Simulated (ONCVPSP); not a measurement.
LDA (Perdew-Wang 92) ONCV dataset for Co (Z = 27), scalar-relativistic all-electron reference.

Co, optimised norm-conserving Vanderbilt (ONCV), made with ONCVPSP 4.0.1 (LDA (Perdew-Wang 92), scalar-relativistic). Core [Ar], reference 3d7 4s1.5 4p0.5. Waves: 4s: rc 1.45 bohr, ncon 4, nbas 8, qcut 5.7 1/bohr, local; 4p: rc 2.50 bohr, ncon 4, nbas 8, qcut 3.7 1/bohr, 2 projectors, debl 2.1 Ha; 3d: rc 1.45 bohr, ncon 4, nbas 9, qcut 12.9 1/bohr, 2 projectors, debl 2.8 Ha. Local part: the s channel. Core correction: Teter function, fcfact 4.25, rcfact 1.25.

All-electron outer shells of the reference configuration (LDA (PZ), scalar-relativistic, ld1.x):

```
shell  level (eV)  outermost node (bohr)  outermost maximum (bohr)
   3s     -102.83                   0.31                      0.67
   3p      -66.48                   0.28                      0.68
   3d       -9.39                      –                      0.66
   4s       -6.30                   0.96                      2.26
   4p       -1.87                   1.05                      3.13
```

**Question.** Does the generator finish with these settings?

**Answer.** No. ONCVPSP 4.0.1 stopped with "optimize: ERROR ps0norm > uunorm, code will stop": the continuity conditions at rc already need more norm inside rc than the all-electron wave has, so norm conservation cannot be met. It happened in the s channel.

Time and hardware: the ONCVPSP run behind this lasted 0.38 s of wall time on one thread (processor not recorded).
